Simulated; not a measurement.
Species: C10H7Cl, SMILES `Clc1cc2cccccc-2c1` (charge 0, multiplicity 1), formula C₁₀H₇Cl.

Task: How many basis functions does frozen-core CCSD(T)/cc-pVDZ // PBE0-D3(BJ)/def2-SVP use, how many core orbitals are frozen, and how many electrons are correlated?

Result: 193 basis functions and 15 frozen orbitals, which leaves 54 correlated electrons. Core time is of the order of minutes.
